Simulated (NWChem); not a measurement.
System: BH$_{3}$OF$_{2}$; SMILES of its parts FBF.O

Input file for NWChem:

```
start job
memory heap 200 mb stack 900 mb global 1100 mb
geometry units angstroms noautosym nocenter noautoz
  B     -0.471842    -0.313510     0.000000
  H     -1.688964    -0.270502     0.000000
  F      0.162308    -0.699050     1.151851
  F      0.162308    -0.699050    -1.151851
  O     -0.003833     1.434599     0.000000
  H      0.595088     1.462612     0.776945
  H      0.595088     1.462612    -0.776945
end
basis spherical
  * library def2-tzvp
end
dft
  xc pbe0
  iterations 150
end
tddft
  cis
  ecut -17.5
  nroots 6
  notriplet
end
task tddft energy
```

All runs use the structure optimised with PBE-D3(BJ)/def2-SVP.

Core excitations by TDA in a window of 1s orbitals, non-relativistic and unshifted: absolute energies depend strongly on the exact-exchange share.

Problem. Predict the main results of this run. (PBE0/def2-TZVP, restricted-window TDA.) Quantities: first 1s excitation (eV); dipole oscillator strength of the first; first state with f > 0.002 (eV); dipole oscillator strength of that state.

Solution. 
```
Item                                       Value
----------------------------------------  ------
first 1s excitation (eV)                   522.8
dipole oscillator strength of the first   0.0156
first state with f > 0.002 (eV)            522.8
dipole oscillator strength of that state  0.0156
```
